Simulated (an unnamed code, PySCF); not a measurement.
B3LYP/6-311+G** against CAM-B3LYP for CLi2. Each level is taken at its own relaxed geometries (PySCF for B3LYP/6-311+G**; the unnamed code for the rest; where no basis is named, def2-TZVP; DFT functionals carry a dispersion term only where D3 is named; B3LYP without a tag has the VWN-RPA local term).

The structure compared is the lowest at CAM-B3LYP among those that both levels reach and that pass the checks made (modes over 15 cm⁻¹, clear bonding, no singlet with degenerate open orbitals and, where defined, T1 under 0.022 for singlets or 0.03 for open shells and <S²> within 0.1 of the pure value). Its geometry at CAM-B3LYP:

```xyz
3

Li    -1.9237    -0.0102     0.0076
C      0.0000     0.0001     0.0000
Li     1.9237     0.0101    -0.0075
```
Charge 0, spin multiplicity 3.

| quantity | B3LYP/6-311+G** | B3LYP/6-31G* | CAM-B3LYP | B3LYP/6-311+G** − CAM-B3LYP |
|---|---|---|---|---|
| mean C–Li bond of the triplet (Å) | 1.943 | 1.957 | 1.924 | +0.019 |
| highest mode of the triplet (cm⁻¹) | 738 | 736 | 776 | -38 |
| harmonic zero-point energy of the triplet (kcal/mol) | 2.25 | 2.20 | 2.34 | -0.09 |

Open shells are unrestricted. Only some starts were tried; other isomers or loose complexes may lie lower. Multiplicity 1 is left out (<S²> = 1.004 at CAM-B3LYP). Modes are matched by rank, not by symmetry. The multiplicity alone is fixed; the levels may sit in different spatial states. CCSD(T) was run as well, but none of its ends passes the checks.

CAM-B3LYP is itself an approximate functional, so these are differences between two approximations. Differences are taken before rounding.
Like structures have the same bonds, angles within 12° and torsions within 30°; open shells and d-metal species must also agree within 0.045 Å and 12 % in the top mode, and such a diatomic may not be both longer by over 0.015 Å and stiffer by over 3 % at one level, to screen out the grossest mismatches of electronic state.
Bonds are judged by distance (1.2 times the sum of covalent radii, 1.32 for bridging hydrogen, 1.5 where pieces are held stiffly; atoms across a flat four-ring of two O, N, S or halogen bridges, and doubly bridged s-block atoms, are not joined).
